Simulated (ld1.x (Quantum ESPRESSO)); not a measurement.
## An odd input for ld1.x (Quantum ESPRESSO) 7.5 (americium)

Command:

```bash
ld1.x < Am.in > Am.out
```

Input:

```
&input
   title='Am', zed=95., rel=1, dft='PBE', iswitch=3,
   config='[Rn] 5f6 6d1 7s2 7p0',
   nld=3, rlderiv=4.10, eminld=-6.0, emaxld=5.0, deld=0.02
 /
 &inputp
   pseudotype=3, lpaw=.true., tm=.true., lloc=-2, rcloc=2.60,
   nlcc=.true., new_core_ps=.true.,
   which_augfun='GAUSS', rmatch_augfun=2.55,
   file_pseudopw='Am.UPF', file_wfcaegen='ae.wfc', file_wfcncgen='nc.wfc', file_beta='beta', file_chi='chi', file_wfcusgen='us.wfc'
 /
6
6S  1  0   2.00   0.00  2.60  2.85  0.0
7S  2  0   2.00   0.00  2.60  2.85  0.0
6P  2  1   6.00   0.30  2.35  2.70  0.0
7P  3  1   0.00   0.00  2.35  2.70  0.0
6D  3  2   1.00   0.00  2.80  3.80  0.0
6D  3  2   0.00   1.35  2.80  3.80  0.0
 &test
   configts(1)='6s2 6p6 6d1 7s2 7p0'
 /
```

This is an input that runs to its end, with one change: an energy typed for the occupied state 6P.

Question: How does the run end?

Answer: The program refuses the input: "ld1_readin: unbound states must be empty".

```
Program LD1 v.7.5

 %%%%%%%%%%%%%%%%%%%%%%%%%%%%%%%%%%%%%%%%%%%%%%%%%%%%%%%%%%%%%%%%%%%%%%%%%%%%%%
     Error in routine ld1_readin (1):
     unbound states must be empty
 %%%%%%%%%%%%%%%%%%%%%%%%%%%%%%%%%%%%%%%%%%%%%%%%%%%%%%%%%%%%%%%%%%%%%%%%%%%%%%

     stopping ...
```
